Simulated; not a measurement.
A set of 12 reactions (group exchange), with CCSD(T)/CBS values in kJ/mol:

| reaction | ΔE |
| --- | --- |
| `O[Si](F)([SiH3])S` + `C=C(C)CS` → `C[Si](O)([SiH3])S` + `C=C(F)CS` | 183.3 |
| `CCCCCCC` + `CC` → `CCCCCCCC` + CH₄ | -8.2 |
| `C#C[SiH2][GeH3]` + `C=NC` → `C=N[CH2][GeH3]` + `C#C[SiH3]` | 33.8 |
| `C[SiH](N)[SiH2]N` + BH₃ → `B[SiH2][SiH](C)N` + NH₃ | 44.3 |
| `[OH][InH][CH2][SiH3]` + `CC(C)(C)S` → `[OH][InH][SH]` + `CC(C)(C)C[SiH3]` | -92.0 |
| `[SiH3][SiH2][SiH2][SiH2][GeH2][SiH3]` + `[SiH3][GeH3]` → `[SiH3][SiH2][SiH2][SiH2][GeH3]` + `[SiH3][GeH2][SiH3]` | 3.0 |
| `C[O][SnH]([SH])[Cl]` + `CNC(C)N` → `C[NH][SnH]([Cl])[O]C` + `CC(N)S` | 71.0 |
| `BCCl` + `CC` → `CCCCl` + BH₃ | 35.5 |
| `C#CBCO` + `[AlH2][SH]` → `OC[BH][AlH][SH]` + `C#C` | 85.3 |
| `C[CH2][AlH][TeH]` + `F[SiH3]` → `F[SiH2][TeH]` + `C[CH2][AlH2]` | 75.8 |
| `BOC[SiH3]` + `CC(C)(F)C=O` → `BC(C)(C)F` + `O=COC[SiH3]` | 110.7 |
| `C[SiH](O)[SiH](O)O` + `NC=O` → `C[SiH](N)O` + `O=C[SiH](O)O` | -37.3 |

Program: an electronic-structure code. Geometries: PBE0-D4/def2-TZVP. ΔE: electronic, gas phase. CBS: MP2 limit from def2 TZ/QZ plus the TZ coupled-cluster correction, frozen cores. This one scheme is used for every species. DFT in def2-TZVPP. Elements past krypton have def2 core potentials. For Ge, In, Sn, Te outer-core shells are correlated without core-valence functions, which leaves a few kJ/mol of doubt a bond. Scalar relativity is left out up to krypton. One conformer a species, not always the lowest. Close contacts that the SMILES don't draw, and that count in the energies: B···O 1.69 Å in `OC[BH][AlH][SH]`.

Problem. Give the mean, mean absolute and largest difference (level minus CCSD(T)/CBS, kJ/mol) for: PBE0-D4, B2PLYP, PBE, r2SCAN, PBE0, HF/def2-TZVPP, MP2/def2-TZVPP, CCSD/def2-TZVPP, CCSD(T)/def2-TZVPP, HF/def2-QZVPP, MP2/def2-QZVPP, SCS-MP2/def2-QZVPP, HF/CBS(def2), CCSD/CBS(def2). (Estimate.)

Solution. The program gave:
```json
{"level": "PBE0-D4", "mean": "0.5", "mean absolute": "9.0", "largest": "29.9"}
{"level": "B2PLYP", "mean": "1.8", "mean absolute": "4.5", "largest": "11.9"}
{"level": "PBE", "mean": "-0.3", "mean absolute": "12.7", "largest": "36.4"}
{"level": "r2SCAN", "mean": "0.4", "mean absolute": "8.6", "largest": "21.2"}
{"level": "PBE0", "mean": "1.0", "mean absolute": "10.0", "largest": "28.5"}
{"level": "HF/def2-TZVPP", "mean": "6.0", "mean absolute": "10.0", "largest": "50.0"}
{"level": "MP2/def2-TZVPP", "mean": "0.6", "mean absolute": "2.5", "largest": "8.7"}
{"level": "CCSD/def2-TZVPP", "mean": "0.4", "mean absolute": "1.9", "largest": "4.5"}
{"level": "CCSD(T)/def2-TZVPP", "mean": "-0.6", "mean absolute": "1.3", "largest": "-4.1"}
{"level": "HF/def2-QZVPP", "mean": "6.1", "mean absolute": "10.4", "largest": "51.6"}
{"level": "MP2/def2-QZVPP", "mean": "1.0", "mean absolute": "2.7", "largest": "8.9"}
{"level": "SCS-MP2/def2-QZVPP", "mean": "1.2", "mean absolute": "3.9", "largest": "12.5"}
{"level": "HF/CBS(def2)", "mean": "6.2", "mean absolute": "10.5", "largest": "51.8"}
{"level": "CCSD/CBS(def2)", "mean": "0.9", "mean absolute": "2.0", "largest": "7.1"}
```

The largest T1 diagnostic in the set is 0.016, for `NC=O` (customary mark 0.02).

CCSD(T)/CBS is a level of theory with its own doubt, and the functionals carry their triple-zeta basis error, so these figures describe this set and don't rank the functionals.

Wall-clock times of runs on species here (4 to 26 atoms): PBE0-D4/def2-TZVPP single point (46 runs), 0.25 to 10 s each on 2 to 6 threads, plus one NVIDIA H100 GPU for 8 of the runs; CCSD(T)/def2-QZVPP single point (8 runs), 3.9 s to 4.8 min each on 2 threads, plus one NVIDIA H100 GPU for one of the runs; MP2/def2-QZVPP single point (37 runs), 4.6 to 52 s each on 2 to 6 threads, plus one NVIDIA H100 GPU for 8 of the runs; PBE0-D4/def2-TZVP relaxation (46 runs), 0.85 to 91 s each on 2 to 6 threads, plus one NVIDIA H100 GPU for 8 of the runs; CCSD(T)/def2-TZVPP single point (46 runs), 0.55 s to 10 min each on 2 to 6 threads, plus one NVIDIA H100 GPU for 9 of the runs; PBE0-D4/def2-TZVP vibrational analysis (30 runs), 1.7 s to 5.1 min each on 2 to 4 threads. They ran on various AMD EPYC, Arm Neoverse and Intel Xeon processors (where recorded). Some hosts and some GPUs were shared, and the program was a development build.
